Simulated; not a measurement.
Here is a job for the program.
Input:
```yaml
crystal:
  periodic: [false, false, false]
  atoms:
    - {symbol: Si, position_ang: [0.42864428, 0.28694067, 0.28155355]}
    - {symbol: Cl, position_ang: [-0.74556738, -1.10853708, 1.60866312]}
    - {symbol: Cl, position_ang: [1.46535105, -1.00250184, -0.78586526]}
    - {symbol: Cl, position_ang: [-0.85621732, 1.52150416, -0.96683148]}
basis:
  gaussian:
    orbitals: 3-21G.json
hamiltonian:
  xc: pbe0
magnetization: {spin_polarized: true, initial_magnetization: 1}
relax: {}
```
The basis file holds 3-21G in the JSON format of the Basis Set Exchange.

Task: What does this run give for the Mulliken (on the basis functions themselves) charges in atom order, dipole moment, number of basis functions, total energy at the end of the optimisation, <S^2>?

Result: 
* **Mulliken (on the basis functions themselves) charges in atom order**: Si1 0.88, Cl2 -0.29, Cl3 -0.29, Cl4 -0.29
* **dipole moment**: 1.66 D
* **number of basis functions**: 52
* **total energy at the end of the optimisation**: -1661.408250 Ha
* **<S^2>**: 0.753
